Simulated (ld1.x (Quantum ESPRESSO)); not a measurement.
**Debugging a pseudopotential input (protactinium, ld1.x (Quantum ESPRESSO) 7.5)**

Command:

```bash
ld1.x < Pa.in > Pa.out
```

Input:

```
&input
   title='Pa', zed=91., rel=2, dft='PBE', iswitch=3,
   config='[Rn] 5f2 6d2 7s1 7p0', rel_dist='average',
   nld=7, rlderiv=3.05, eminld=-5.0, emaxld=5.0, deld=0.02
 /
 &inputp
   pseudotype=2, tm=.true., lloc=2,
   nlcc=.false.,
   file_pseudopw='Pa.UPF', file_wfcaegen='ae.wfc', file_wfcncgen='nc.wfc', file_beta='beta', file_chi='chi'
 /
4
6S  1  0   2.00   0.00  2.70  2.70  0.0
6P  2  1   6.00   0.00  2.60  2.60  0.0
5F  4  0   2.00   0.00  1.50  1.50  0.0
6D  3  2   2.00   0.00  2.80  2.80  0.0
 &test
   configts(1)='5f2 6s2 6p6 6d2 7s1 7p0'
 /
```

This is an input that runs to its end, with one change: angular momentum of 5F typed wrongly. The unchanged file is no sound one. A Bessel basis up to 400 Ry misses an occupied level by 0.02 Ry, so cutoffs and ghosts were not judged. The potential misses its own reference levels by up to 0.8 eV.

Problem. How does the run end?

Solution. The program refuses the input: "read_psconfig: ps-label wrong?".

```
Program LD1 v.7.5

 %%%%%%%%%%%%%%%%%%%%%%%%%%%%%%%%%%%%%%%%%%%%%%%%%%%%%%%%%%%%%%%%%%%%%%%%%%%%%%
     Error in routine read_psconfig (3):
     ps-label wrong?
 %%%%%%%%%%%%%%%%%%%%%%%%%%%%%%%%%%%%%%%%%%%%%%%%%%%%%%%%%%%%%%%%%%%%%%%%%%%%%%

     stopping ...
```
